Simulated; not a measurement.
Calculation: CAM-B3LYP-D3(BJ)/def2-TZVP // PBE0-D3(BJ)/def2-SVP. Gas-phase values, no solvent. One relaxed conformer stands for a flexible species; it need not be the lowest.  In the def2 sets, heavy atoms carry core potentials.

Reference species (SMILES): `C[CH](C)[Bi]([OH])[OH]` (neutral, multiplicity 1).

```
Property          Value
-------------  --------
HOMO–LUMO gap   8.21 eV
HOMO           -8.19 eV
LUMO            0.02 eV
```

After one change: the HOMO–LUMO gap drops by 0.33 eV; the HOMO rises by 0.24 eV; the LUMO decreases by 0.09 eV.

Question: Name the change that produced these shifts. The new species is one of these.
(A) `[OH][Bi]([OH])[c]1ccccc1`
(B) `C=CC[CH2][Bi]([OH])[OH]`
(C) `C=C[CH2][Bi]([OH])[OH]`
(D) `C=[CH][Bi]([OH])[OH]`

Answer: C, `C=C[CH2][Bi]([OH])[OH]`
